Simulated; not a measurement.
Th V, 86 electrons, occupied as [Xe] 4f14 5d8 6s2 6p6 7s2 (not the ground configuration). Calculated with a radial shooting solver on a logarithmic mesh with Libxc functionals: Dirac Kohn-Sham, SOGGA, spin-unpolarised, spherical densities, finite nucleus; open shells fill j = l - 1/2 first; Fermi nuclear charge, rms radius 5.7848 fm.

Spin-orbit splittings of the eigenvalues, e(l+1/2) - e(l-1/2), with zeta = 2 splitting/(2l+1) and mean radii in bohr:

shell,occ.,splitting (eV),zeta (eV),<r> j=l-1/2,<r> j=l+1/2
2p,6,3431,2287,0.04747,0.05742
3p,6,785.8,523.9,0.1431,0.1610
3d,10,161.4,64.54,0.1390,0.1443
4p,6,202.8,135.2,0.3303,0.3663
4d,10,37.54,15.02,0.3641,0.3750
4f,14,9.587,2.739,0.3670,0.3725
5p,6,47.62,31.75,0.7228,0.7985
5d,8,7.262,2.905,0.8923,0.9180
6p,6,10.06,6.705,1.583,1.750

The run behind this took 0.32 s of wall time on one thread (processor not recorded).
